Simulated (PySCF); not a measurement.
Isomers of C3H9Ga and their computed core-level spectra.

Theory: delta-SCF UKS SCAN, pcX-2 on the ionised atom, pcseg-1 elsewhere, spin-free X2C in PySCF 2.14.0. Geometries: PBE0-D3(BJ)/def2-SVP; isolated species, one conformer each.

Line lists (1s up to Mg, 2p3/2 beyond, nothing for Ga; areas count atoms within a level, one atom standing for each set equivalent by bonding):
1. C 1s: 289.58 eV
2. C 1s: 289.90 (area 1), 290.53 (area 2) eV
3. C 1s: 289.80 (area 1), 290.49 (area 1), 290.67 (area 1) eV

Structures:
A. GaH2(nPr) (`[H][Ga]([H])[CH2]CC`)
B. GaH2(iPr) (`[H][Ga]([H])[CH](C)C`)
C. GaMe3 (`[CH3][Ga]([CH3])[CH3]`)

Problem. Which list belongs to which compound?

Solution. 
- 1 = C: no other candidate has these counts of sites. C 1s: 289.58 carbon bonded to Ga and 3 H (×3).
- 2 = B: no other candidate has these counts of sites. C 1s: 289.90 carbon bonded to 2 C, Ga and H, 290.53 carbon bonded to C and 3 H (×2).
- 3 = A: no other candidate has these counts of sites. C 1s: 289.80 carbon bonded to C, Ga and 2 H, 290.49 carbon bonded to C and 3 H, 290.67 carbon bonded to 2 C and 2 H.

Timing: 3 timed runs behind this (inputs of 13 atoms) needed 5.9 to 24 s of wall time each, on one thread of AMD EPYC 7R43 or Arm Neoverse V1. The hosts were shared, so the times are rough.
